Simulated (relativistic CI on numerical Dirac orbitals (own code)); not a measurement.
## Electric-dipole lines of Fm44+

Calculated at this level of theory: Dirac-Coulomb-Breit CI, orbitals from a KLI potential per configuration, QED by a radiative potential, unscaled Slater integrals (own radial code, finite nucleus).

Configuration list (outside the closed core [Ar] 3d10): 4s2 4p6 4d10 4f10, 4s2 4p6 4d9 4f11, 4s2 4p6 4d10 4f9 5s, 4s2 4p6 4d8 4f12, 4s2 4p6 4d10 4f8 5s2, 4s2 4p5 4d10 4f11, 4s2 4p4 4d10 4f12, 4s 4p6 4d10 4f11, 4s2 4p5 4d9 4f12, 4p6 4d10 4f12, 4s 4p6 4d9 4f12. Levels of other configurations are missing.

| λ vac (Å) | Lower | Upper | A (s⁻¹) | gf | Branching (%) |
| --- | --- | --- | --- | --- | --- |
| 31.701 | 4s2 4p6 4d10 4f10 5I_8 [1] | 4s2 4p6 4d10 4f9 5s 5M°_9 [194] | 3.07e+07 | 8.78e-05 | 86.7 |
| 31.756 | 4s2 4p6 4d10 4f10 5I_8 [1] | 4s2 4p6 4d10 4f9 5s 3K°_7 [189] | 3.58e+06 | 8.12e-06 | 20.7 |
| 31.823 | 4s2 4p6 4d10 4f10 5I_8 [1] | 4s2 4p6 4d10 4f9 5s 5I°_8 [184] | 8.42e+06 | 2.17e-05 | 52.3 |
| 32.064 | 4s2 4p6 4d10 4f10 5I_8 [1] | 4s2 4p6 4d10 4f9 5s 5I°_7 [170] | 2.79e+06 | 6.45e-06 | 20.0 |
| 32.161 | 4s2 4p6 4d10 4f10 5I_8 [1] | 4s2 4p6 4d10 4f9 5s 3L°_8 [167] | 2.26e+06 | 5.97e-06 | 14.2 |
| 32.189 | 4s2 4p6 4d10 4f10 3G_5 [2] | 4s2 4p6 4d10 4f9 5s 5H°_6 [200] | 8.26e+06 | 1.67e-05 | 52.0 |
| 32.253 | 4s2 4p6 4d10 4f10 5I_8 [1] | 4s2 4p6 4d10 4f9 5s 3L°_9 [166] | 5.46e+06 | 1.62e-05 | 38.7 |
| 32.299 | 4s2 4p6 4d10 4f10 3D_2 [3] | 4s2 4p6 4d10 4f9 5s 3F°_3 [198] | 9.21e+06 | 1.01e-05 | 30.1 |
| 32.403 | 4s2 4p6 4d10 4f10 3G_5 [2] | 4s2 4p6 4d10 4f9 5s 5H°_5 [182] | 9.14e+06 | 1.58e-05 | 22.4 |
| 32.559 | 4s2 4p6 4d10 4f10 3G_5 [2] | 4s2 4p6 4d10 4f9 5s 5H°_6 [175] | 3.41e+06 | 7.05e-06 | 21.6 |
| 32.602 | 4s2 4p6 4d10 4f10 3G_5 [2] | 4s2 4p6 4d10 4f9 5s 3G°_4 [171] | 3.39e+06 | 4.86e-06 | 13.1 |
| 32.627 | 4s2 4p6 4d10 4f10 3H_6 [4] | 4s2 4p6 4d10 4f9 5s 5H°_7 [193] | 1.78e+07 | 4.25e-05 | 61.9 |
| 32.706 | 4s2 4p6 4d10 4f10 3G_5 [2] | 4s2 4p6 4d10 4f9 5s 7H°_6 [168] | 2.49e+06 | 5.20e-06 | 20.7 |
| 32.813 | 4s2 4p6 4d10 4f10 5I_8 [1] | 4s2 4p6 4d10 4f9 5s 3K°_8 [148] | 2.14e+06 | 5.86e-06 | 17.7 |
| 32.967 | 4s2 4p6 4d10 4f10 3F_4 [6] | 4s2 4p6 4d10 4f9 5s 3H°_5 [186] | 4.09e+06 | 7.32e-06 | 15.2 |
| 32.967 | 4s2 4p6 4d10 4f10 3F_4 [6] | 4s2 4p6 4d10 4f9 5s 5F°_4 [185] | 4.80e+06 | 7.04e-06 | 40.9 |
| 33.013 | 4s2 4p6 4d10 4f10 3F_4 [6] | 4s2 4p6 4d10 4f9 5s 5H°_5 [182] | 1.66e+07 | 2.99e-05 | 40.7 |
| 33.171 | 4s2 4p6 4d10 4f10 3F_4 [5] | 4s2 4p6 4d10 4f9 5s 3H°_5 [169] | 3.96e+06 | 7.18e-06 | 22.1 |
| 33.220 | 4s2 4p6 4d10 4f10 5I_8 [1] | 4s2 4p6 4d10 4f9 5s 3K°_8 [134] | 2.33e+06 | 6.56e-06 | 49.8 |
| 33.237 | 4s2 4p6 4d10 4f10 1D_2 [8] | 4s2 4p6 4d10 4f9 5s 5F°_2 [199] | 1.55e+07 | 1.28e-05 | 53.6 |
| 33.259 | 4s2 4p6 4d10 4f10 1D_2 [8] | 4s2 4p6 4d10 4f9 5s 3F°_3 [198] | 1.02e+07 | 1.18e-05 | 33.3 |
| 33.351 | 4s2 4p6 4d10 4f10 5I_7 [7] | 4s2 4p6 4d10 4f9 5s 3K°_7 [189] | 6.73e+06 | 1.68e-05 | 38.9 |
| 33.409 | 4s2 4p6 4d10 4f10 5I_8 [1] | 4s2 4p6 4d10 4f9 5s 5K°_9 [128] | 3.40e+06 | 1.08e-05 | 63.6 |
| 33.410 | 4s2 4p6 4d10 4f10 3H_6 [4] | 4s2 4p6 4d10 4f9 5s 3I°_7 [164] | 3.55e+06 | 8.91e-06 | 20.5 |
| 33.530 | 4s2 4p6 4d10 4f10 3H_6 [4] | 4s2 4p6 4d10 4f9 5s 3H°_6 [159] | 5.05e+06 | 1.11e-05 | 28.0 |
| 33.542 | 4s2 4p6 4d10 4f10 5I_7 [7] | 4s2 4p6 4d10 4f9 5s 3K°_8 [178] | 3.04e+06 | 8.71e-06 | 31.5 |
| 33.654 | 4s2 4p6 4d10 4f10 3H_6 [4] | 4s2 4p6 4d10 4f9 5s 3G°_5 [154] | 3.71e+06 | 6.92e-06 | 22.4 |
| 33.690 | 4s2 4p6 4d10 4f10 5I_7 [7] | 4s2 4p6 4d10 4f9 5s 5I°_7 [170] | 3.84e+06 | 9.81e-06 | 27.6 |
| 34.160 | 4s2 4p6 4d10 4f10 5F_5 [10] | 4s2 4p6 4d10 4f9 5s 3G°_5 [176] | 7.04e+06 | 1.35e-05 | 28.4 |
| 34.179 | 4s2 4p6 4d10 4f10 3G_4 [11] | 4s2 4p6 4d10 4f9 5s 5G°_4 [177] | 7.80e+06 | 1.23e-05 | 36.8 |
| 34.275 | 4s2 4p6 4d10 4f10 5I_8 [9] | 4s2 4p6 4d10 4f9 5s 3L°_9 [166] | 3.04e+06 | 1.02e-05 | 21.5 |
| 34.345 | 4s2 4p6 4d10 4f10 3M_10 [20] | 4s2 4p6 4d10 4f9 5s 5M°_10 [197] | 5.02e+06 | 1.86e-05 | 86.0 |
| 34.685 | 4s2 4p6 4d10 4f10 3D_2 [3] | 4s2 4p6 4d10 4f9 5s 3F°_3 [119] | 9.77e+06 | 1.23e-05 | 37.9 |
| 34.715 | 4s2 4p6 4d10 4f10 3G_5 [2] | 4s2 4p6 4d10 4f9 5s 3F°_4 [118] | 4.06e+06 | 6.60e-06 | 37.6 |
| 34.879 | 4s2 4p6 4d10 4f10 3D_2 [3] | 4s2 4p6 4d10 4f9 5s 3F°_2 [117] | 1.36e+07 | 1.24e-05 | 66.2 |
| 34.950 | 4s2 4p6 4d10 4f10 3D_2 [3] | 4s2 4p6 4d10 4f9 5s 3D°_3 [116] | 5.14e+06 | 6.59e-06 | 20.8 |
| 35.459 | 4s2 4p6 4d10 4f10 1L_8 [29] | 4s2 4p6 4d10 4f9 5s 3L°_8 [167] | 6.61e+06 | 2.12e-05 | 41.5 |
| 35.461 | 4s2 4p6 4d10 4f10 3G_5 [2] | 4s2 4p6 4d10 4f9 5s 3G°_5 [113] | 1.12e+07 | 2.32e-05 | 37.3 |
| 35.558 | 4s2 4p6 4d10 4f10 3F_4 [6] | 4s2 4p6 4d10 4f9 5s 3D°_3 [116] | 1.00e+07 | 1.33e-05 | 40.4 |
| 35.701 | 4s2 4p6 4d10 4f10 3G_5 [2] | 4s2 4p6 4d10 4f9 5s 5G°_6 [111] | 5.76e+06 | 1.43e-05 | 40.8 |
| 35.794 | 4s2 4p6 4d10 4f10 1D_2 [8] | 4s2 4p6 4d10 4f9 5s 3F°_3 [119] | 7.54e+06 | 1.01e-05 | 29.3 |
| 36.092 | 4s2 4p6 4d10 4f10 3F_4 [5] | 4s2 4p6 4d10 4f9 5s 3G°_5 [113] | 9.04e+06 | 1.94e-05 | 30.1 |
| 36.193 | 4s2 4p6 4d10 4f10 3F_4 [6] | 4s2 4p6 4d10 4f9 5s 3G°_5 [113] | 4.48e+06 | 9.67e-06 | 14.9 |
| 36.378 | 4s2 4p6 4d10 4f10 3F_4 [6] | 4s2 4p6 4d10 4f9 5s 3F°_4 [112] | 9.72e+06 | 1.74e-05 | 72.5 |
| 36.582 | 4s2 4p6 4d10 4f10 3F_4 [6] | 4s2 4p6 4d10 4f9 5s 5F°_5 [110] | 4.21e+06 | 9.30e-06 | 53.0 |

Terms are leading LS components. Brackets give the number of a level in order of energy, since labels repeat. The list gives strong lines, with weight on those to low levels, without lines whose two gauges differ by over a factor of 2.5, among the lowest 200 of 2989 levels, so that lines to higher ones, which can be the strongest, are missing. Levels whose partners in the same complex of configurations lie outside the list can be far off, and so can their lines. Rates are taken at the computed energies, electric ones in the length gauge.

At this charge energies of transitions that change n are usually good to better than 1 %, and those within a shell (Δn = 0) to a few per cent.

LS names give the leading component of a level, which can be under half, so a name can repeat, a term be missing and a line seem to break the LS rules.

Cost: the calculation behind this needed 2.5 s (wall time) on one thread (processor not recorded).
